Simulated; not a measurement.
Reaction (formal exchange of groups at the Al–O bond): `C[SiH]1[O][Al]1[OH]` + `CC[TeH]` → `C[SiH]1[O][Al]1[TeH]` + `CCO`

Program: an electronic-structure code. Geometries: PBE0-D4/def2-TZVP. ΔE: electronic, gas phase. CCSD(T)/CBS is the MP2 limit (def2-TZVPP, def2-QZVPP) plus CCSD(T) − MP2 in def2-TZVPP, frozen cores. DFT in def2-TZVPP. B3LYP here is the variant with VWN-RPA as its local correlation; programs differ in this. def2 core potentials past Kr. For Te outer-core shells are correlated without core-valence functions, which leaves a few kJ/mol of doubt a bond. Each species was taken in one conformer, which may not be the lowest.

```json
{"level": "PBE-D4", "ΔE (kcal/mol)": "11.2", "difference from CCSD(T)/CBS": "-3.4"}
{"level": "r2SCAN-D4", "ΔE (kcal/mol)": "12.7", "difference from CCSD(T)/CBS": "-1.9"}
{"level": "PBE0-D4", "ΔE (kcal/mol)": "10.8", "difference from CCSD(T)/CBS": "-3.8"}
{"level": "B3LYP-D4", "ΔE (kcal/mol)": "13.9", "difference from CCSD(T)/CBS": "-0.7"}
{"level": "ωB97X-V", "ΔE (kcal/mol)": "13.1", "difference from CCSD(T)/CBS": "-1.5"}
{"level": "ωB97M-V", "ΔE (kcal/mol)": "13.9", "difference from CCSD(T)/CBS": "-0.7"}
{"level": "B2PLYP", "ΔE (kcal/mol)": "14.4", "difference from CCSD(T)/CBS": "-0.2"}
{"level": "PBE", "ΔE (kcal/mol)": "10.8", "difference from CCSD(T)/CBS": "-3.8"}
{"level": "r2SCAN", "ΔE (kcal/mol)": "12.7", "difference from CCSD(T)/CBS": "-1.9"}
{"level": "PBE0", "ΔE (kcal/mol)": "10.5", "difference from CCSD(T)/CBS": "-4.1"}
{"level": "B3LYP", "ΔE (kcal/mol)": "13.3", "difference from CCSD(T)/CBS": "-1.3"}
{"level": "HF/def2-TZVPP", "ΔE (kcal/mol)": "11.4", "difference from CCSD(T)/CBS": "-3.2"}
{"level": "MP2/def2-TZVPP", "ΔE (kcal/mol)": "16.0", "difference from CCSD(T)/CBS": "1.4"}
{"level": "SCS-MP2/def2-TZVPP", "ΔE (kcal/mol)": "15.8", "difference from CCSD(T)/CBS": "1.2"}
{"level": "CCSD/def2-TZVPP", "ΔE (kcal/mol)": "14.2", "difference from CCSD(T)/CBS": "-0.4"}
{"level": "CCSD(T)/def2-TZVPP", "ΔE (kcal/mol)": "14.2", "difference from CCSD(T)/CBS": "-0.4"}
{"level": "HF/def2-QZVPP", "ΔE (kcal/mol)": "11.9", "difference from CCSD(T)/CBS": "-2.7"}
{"level": "MP2/def2-QZVPP", "ΔE (kcal/mol)": "16.4", "difference from CCSD(T)/CBS": "1.8"}
{"level": "SCS-MP2/def2-QZVPP", "ΔE (kcal/mol)": "16.1", "difference from CCSD(T)/CBS": "1.5"}
{"level": "HF/CBS(def2)", "ΔE (kcal/mol)": "12.0", "difference from CCSD(T)/CBS": "-2.6"}
{"level": "MP2/CBS(def2)", "ΔE (kcal/mol)": "16.4", "difference from CCSD(T)/CBS": "1.8"}
{"level": "CCSD/CBS(def2)", "ΔE (kcal/mol)": "14.6", "difference from CCSD(T)/CBS": "0.0"}
{"level": "CCSD(T)/CBS", "ΔE (kcal/mol)": "14.6", "difference from CCSD(T)/CBS": "0"}
```

Largest T1 diagnostic among the species: 0.014.

In def2-TZVPP, CCSD(T) changes the Hartree–Fock value by +2.8 kcal/mol (the triples alone add −0.0 kcal/mol) and MP2 changes it by +4.7 kcal/mol.

CCSD(T)/CBS has its own doubt, a few kJ/mol and more with outer-core shells, so smaller differences from it don't rank the levels.

Wall times of runs on species here (9 to 10 atoms): PBE-D4/def2-TZVPP single point (4 runs), 2.1 to 3.5 s each on 2 to 4 threads; B3LYP-D4/def2-TZVPP single point (4 runs), 2.5 to 7 s each on 2 to 4 threads; B97M-V/def2-TZVPP single point (2 runs), 5.5 to 10 s each on 2 threads; wB97M-V/def2-TZVPP single point (4 runs), 7 to 17 s each on 2 to 4 threads; PBE0-D4/def2-TZVP relaxation (4 runs), 14 to 35 s each on 2 to 4 threads; CCSD(T)/def2-TZVPP single point (4 runs), 30 s to 5.2 min each on 2 to 4 threads. The processor was Arm Neoverse V1 (where recorded). Some hosts were shared, and the program was a development build.
